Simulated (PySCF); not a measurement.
Heavy-atom effects in trans-PdH2(CNMe)2 (SMILES [H][Pd]([H])(<-[C-]#[N+]C)<-[C-]#[N+]C)

Bonds: Pd1-C3 1.929 Å, Pd1-C10 1.928 Å, C3-N4 1.168 Å, N4-C5 1.403 Å, C10-N11 1.168 Å, N11-C12 1.403 Å. Pd1 carries H2, H9; C5 carries H6, H7, H8; C12 carries H13, H14, H15.

[PySCF 2.14.0: GIAO shieldings; PBE0/pcSseg-1 (x2c-TZVPall-2c with s functions decontracted on Pd), gas phase, finite nuclei, PBE0-D3(BJ)/def2-SVP geometry]

Equivalent atoms are averaged.

Isotropic shieldings, spin-free X2C:
```
               atoms  σ (ppm)
                 Pd1     1150
              N4/N11     67.2
              C3/C10     12.3
              C5/C12    156.9
               H2/H9    31.63
H6/H7/H8/H13/H14/H15    27.86
```

(1) Give the shieldings of the two-component calculation and the changes.

(2) How much does spin–orbit coupling lower the total energy, and what happens to the HOMO–LUMO gap?

Results:

(1) 
```
               atoms  place against the nearest atom past Zn  spin change  σ, full (ppm)
                 Pd1                                  itself         +664           1814
              N4/N11                            2 bonds away         +0.2           67.4
              C3/C10                                  bonded         +9.1           21.4
              C5/C12                            3 bonds away         +0.5          157.4
               H2/H9                                  bonded        +1.38          33.01
H6/H7/H8/H13/H14/H15                            4 bonds away        +0.03          27.89
```

Spin change: spin–orbit X2C less spin-free X2C; at a heavy nucleus it also holds the spin-dependent field terms, which shield all compounds of the element alike (a few ppm at F already). Among H and C the largest spin change is at C3/C10 (bonded): shielded by 9.1 ppm, so its chemical shift falls against a spin-free estimate.

(2) With screened-nuclear spin–orbit coupling the energy falls by 13.0 eV, nearly all of it in the cores of the heavy atoms; the gap stays at 5.05 eV.

Cost: of two timed runs behind this (inputs of 15 atoms), the shorter needed 2 min of wall time and the longer 6.7 min, on one thread of Arm Neoverse N1. The hosts were shared with other jobs.
